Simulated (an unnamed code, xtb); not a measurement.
Isomers of CH7FSi2 in order of energy

3 gas-phase structures of CH7FSi2, found in a search over its isomers (lower ones may exist). Each was relaxed with GFN2-xTB; where two conformers were screened, the lower at r2SCAN-D4/def2-SVP is listed:

A. `C[Si@H](F)[SiH3]`, a singlet
B. `C[SiH2][SiH2]F`, a singlet
C. `F[SiH2]C[SiH3]`, a singlet

Problem. Make a reasoned guess at their ranking by r2SCAN-D4/def2-SVP single-point energy.

Solution. Calculated order at r2SCAN-D4/def2-SVP: C (0.000), A (0.069), B (0.226) eV.

Energies above the lowest of each column, in eV; the last columns are at B3LYP/6-31G* geometries:

```
structure  GFN2-xTB  HF/STO-3G  r2SCAN-D4/def2-SVP  B3LYP/6-31G*  CCSD(T)/def2-SVP + ΔMP2/def2-TZVPP
        C     0.000      0.148               0.000         0.060                               0.000
        A     0.301      0.000               0.069         0.000                               0.117
        B     0.254      0.116               0.226         0.140                               0.226
```

CCSD(T)/def2-SVP + ΔMP2/def2-TZVPP puts C lowest; HF/STO-3G picks A, B3LYP/6-31G* picks A. Flexible structures stand in one conformer each, not always the lowest. ΔMP2 is the change of the MP2 energy from the smaller to the larger basis.

Programs: unnamed code, xtb 6.7.1 (Pople sets with spherical d functions).

Wall-clock times with 11 atoms in the input: unnamed code (18 runs), 0.79 s to 8.3 min each. They ran on one thread of AMD EPYC (Zen 3). The times give a sense of scale. The hosts were shared, so the times are rough. The unnamed code was a development build.
